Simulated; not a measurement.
The francium ion Fr61+, configuration [Ar] 3d7.75 4p0.25 (fractional occupations, a model configuration). All-electron calculation, Dirac Kohn-Sham, LDA (Slater exchange, Perdew-Wang correlation), spin-unpolarised, spherical densities, finite nucleus; open shells are shared between the two j in proportion to 2j + 1; Fermi nuclear charge, rms radius 5.6951 fm. Program: a radial shooting solver on a logarithmic mesh with Libxc functionals.

Unscreened Slater integrals over Kohn-Sham orbitals (eV). Large and small components are both included. Empty in this configuration: 4s1/2.

integral          value
F0(4p3/2,4p3/2)  77.013
F2(4p3/2,4p3/2)  39.440
F0(4p3/2,4p1/2)  79.596
G2(4p3/2,4p1/2)  39.039
F0(4p3/2,3d5/2)  97.306
F2(4p3/2,3d5/2)  29.117
G1(4p3/2,3d5/2)  9.2708
G3(4p3/2,3d5/2)  9.5164
F0(4p3/2,3d3/2)  97.973
F2(4p3/2,3d3/2)  28.540
G1(4p3/2,3d3/2)  9.2534
G3(4p3/2,3d3/2)  9.3166
F0(4p3/2,4s1/2)  78.764
G1(4p3/2,4s1/2)  51.915
F0(4p1/2,4p1/2)  82.636
F0(4p1/2,3d5/2)  102.90
G3(4p1/2,3d5/2)  10.554
F0(4p1/2,3d3/2)  103.65
G1(4p1/2,3d3/2)  10.349
F0(4p1/2,4s1/2)  81.627
G1(4p1/2,4s1/2)  53.477
F0(3d5/2,3d5/2)  171.94
F2(3d5/2,3d5/2)  88.773
F4(3d5/2,3d5/2)  57.398
F0(3d5/2,3d3/2)  174.72
F2(3d5/2,3d3/2)  89.596
G2(3d5/2,3d3/2)  87.153
G4(3d5/2,3d3/2)  56.313
F0(3d5/2,4s1/2)  100.62
G2(3d5/2,4s1/2)  9.9243
F0(3d3/2,3d3/2)  177.71
F2(3d3/2,3d3/2)  90.657
F0(3d3/2,4s1/2)  101.29
G2(3d3/2,4s1/2)  9.7723
F0(4s1/2,4s1/2)  80.752

The calculation behind this took 0.11 s of wall time on one thread (processor not recorded).
